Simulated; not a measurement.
Total energies of C3H7F2Ga, SMILES `C[CH](C)[Ga]([F])[F]`.

Z-matrix (Å, degrees):
```
C
C 1 1.525
H 1 1.093 2 111.6
H 1 1.092 2 112.4 3 -121.0
H 1 1.095 2 110.0 3 118.8
C 2 1.524 1 112.7 3 -59.8
Ga 2 1.962 1 111.4 3 66.5
H 2 1.097 1 108.5 3 179.9
H 6 1.095 2 110.0 1 -58.9
H 6 1.092 2 112.4 1 -179.1
H 6 1.093 2 111.6 1 60.0
F 7 1.751 2 124.8 1 -151.6
F 7 1.751 2 124.7 1 28.9
```

The species carries charge 0 and has multiplicity 1. Correlated methods include outer-core shells of Ga, which these sets cover unevenly. Scalar relativity is left out up to krypton. Geometry: relaxed with PBE0-D4/def2-TZVP. It is one conformer, not always the lowest. Basis def2-TZVPP.

RPA on PBE orbitals: Hartree–Fock energy of these orbitals -2239.94651 Eh, correlation -1.96635 Eh (frozen core).

```json
{"functional": "LDA (SPW92)", "energy without D4 (Eh)": "-2237.88036", "D4 term (kJ/mol)": "–"}
{"functional": "PBE", "energy without D4 (Eh)": "-2242.65316", "D4 term (kJ/mol)": "-25.8"}
{"functional": "revPBE", "energy without D4 (Eh)": "-2243.05354", "D4 term (kJ/mol)": "-78.1"}
{"functional": "BLYP", "energy without D4 (Eh)": "-2243.28879", "D4 term (kJ/mol)": "-56.3"}
{"functional": "r2SCAN", "energy without D4 (Eh)": "-2243.13879", "D4 term (kJ/mol)": "-6.5"}
{"functional": "B97M-V", "energy without D4 (Eh)": "-2242.86461", "D4 term (kJ/mol)": "–"}
{"functional": "PBE0", "energy without D4 (Eh)": "-2242.71219", "D4 term (kJ/mol)": "-21.8"}
{"functional": "B3LYP", "energy without D4 (Eh)": "-2243.36150", "D4 term (kJ/mol)": "-41.4"}
{"functional": "r2SCANh", "energy without D4 (Eh)": "-2243.11244", "D4 term (kJ/mol)": "-6.9"}
{"functional": "r2SCAN0", "energy without D4 (Eh)": "-2243.07506", "D4 term (kJ/mol)": "-7.6"}
{"functional": "HSE06 (plane-wave form)", "energy without D4 (Eh)": "-2242.69622", "D4 term (kJ/mol)": "-20.4"}
{"functional": "BHLYP", "energy without D4 (Eh)": "-2243.12845", "D4 term (kJ/mol)": "-31.8"}
{"functional": "CAM-B3LYP", "energy without D4 (Eh)": "-2243.31064", "D4 term (kJ/mol)": "-22.2"}
{"functional": "LC-ωPBE", "energy without D4 (Eh)": "-2242.87741", "D4 term (kJ/mol)": "–"}
{"functional": "ωB97X-V", "energy without D4 (Eh)": "-2243.02830", "D4 term (kJ/mol)": "–"}
{"functional": "ωB97M-V", "energy without D4 (Eh)": "-2243.08329", "D4 term (kJ/mol)": "–"}
{"functional": "B2PLYP", "energy without D4 (Eh)": "-2242.72404", "D4 term (kJ/mol)": "–"}
{"functional": "PBE-QIDH", "energy without D4 (Eh)": "-2242.34181", "D4 term (kJ/mol)": "–"}
```

B3LYP takes the VWN-RPA correlation (the form of Gaussian; ORCA's B3LYP/G). HSE06 is the plane-wave form, built on full-range PBE exchange. The double hybrids freeze the cores in their second-order part.

LC-ωPBE has ω = 0.4 bohr⁻¹.

Wall times of runs on this molecule (13 atoms): LC-wPBE/def2-TZVPP single point, 4.2 s; PBE0-D4/def2-TZVPP single point, 5.5 s; wB97X-V/def2-TZVPP single point, 13 s; wB97M-V/def2-TZVPP single point, 19 s; PBE0-D4/def2-TZVP relaxation, 55 s; PBE0-D4/def2-TZVP vibrational analysis, 5.6 min. They ran on 4 threads of Arm Neoverse V1. The hosts were shared with other jobs. The program was a development build.
